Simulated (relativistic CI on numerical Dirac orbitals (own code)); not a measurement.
Radial Dirac CI calculation of S²⁺.

Command:

```sh
python run_levels.py task.json out
```

Input:

```
atom S  Z=16  charge=2  electrons=14
nucleus A=32  rms_radius_fm=3.2611
hamiltonian dirac-coulomb  breit=on  qed=on  c_scale=1
orbitals kli  potential=per-configuration
slater_scale 1
correlation none
mixing on
grid step=0.0125 r_max=34.3
scf mixing=0.4 start=green max_iterations=20 tolerance=2e-08 node_fill=0.05
configurations
  [Ne] 3s2 3p2
  [Ne] 3s 3p3
end
```

Output:

```
SCF 1: [Ne] 3s2 3p2
 iter      energy (Ha)   residual   last orbital (Ha)
    1      -394.476443   1.27e+00     -1.69524
    2      -396.828000   5.48e-01     -1.37547
    3      -397.415411   2.77e-02     -1.20588
    4      -397.415132   2.72e-02     -1.23817
    5      -397.416462   1.07e-03     -1.23100
    6      -397.416473   1.26e-04     -1.23029
    7      -397.416474   5.17e-05     -1.23037
    8      -397.416474   4.06e-07     -1.23042
    9      -397.416474   3.97e-08     -1.23042
   10      -397.416474   3.12e-09     -1.23042
SCF 2: [Ne] 3s 3p3
 iter      energy (Ha)   residual   last orbital (Ha)
    1      -394.000954   1.28e+00     -1.69524
    2      -396.398443   5.46e-01     -1.36199
    3      -396.977061   2.84e-02     -1.19024
    4      -396.977341   2.96e-02     -1.22831
    5      -396.978559   1.39e-03     -1.21829
    6      -396.978578   9.15e-05     -1.21715
    7      -396.978579   3.96e-05     -1.21722
    8      -396.978580   3.01e-07     -1.21728
    9      -396.978580   8.56e-08     -1.21728
   10      -396.978580   4.30e-09     -1.21728
orbital energies (Ha): 1s -89.5522  2s -9.0454  2p1/2 -7.0374  2p3/2 -6.9910  3s -1.6485  3p1/2 -1.2345  3p3/2 -1.2304
configuration averages (Ha): Dirac-Coulomb, Breit, QED
  3s2 3p2                       -397.416474    0.087369    0.057573
  3s 3p3                        -396.978580    0.087328    0.057337
levels: no., configuration, term, J, E (cm-1), weight
   1 3s2 3p2                3P   0                0.0  1.00
   2 3s2 3p2                3P   1              299.2  1.00
   3 3s2 3p2                3P   2              847.7  1.00
   4 3s2 3p2                1D   2            14188.5  1.00
   5 3s2 3p2                1S   0            34599.4  1.00
   6 3s 3p3                 5S*  2            43703.6  1.00
   7 3s 3p3                 3D*  1            90297.1  1.00
   8 3s 3p3                 3D*  2            90316.6  1.00
   9 3s 3p3                 3D*  3            90363.6  1.00
  10 3s 3p3                 3P*  0           103967.2  1.00
  11 3s 3p3                 3P*  1           103989.6  1.00
  12 3s 3p3                 3P*  2           104036.7  1.00
  13 3s 3p3                 1D*  2           142659.3  1.00
  14 3s 3p3                 3S*  1           148309.9  1.00
lowest total energy -397.305152 Ha
end: converged
```

Against the reference input this run has: iteration limit 20. The reference run ends at -397.305152 Ha with Breit and QED terms. The change (iteration limit 20) leaves the energy and the levels as they were.

With so few configurations and no correlation, terms lie too far apart (by 10 to 50 % or more near neutrality), their order can be wrong, and levels of other configurations are missing.

Run time about 0.1 s of CPU on one thread of Intel Xeon Platinum 8375C (shared host).
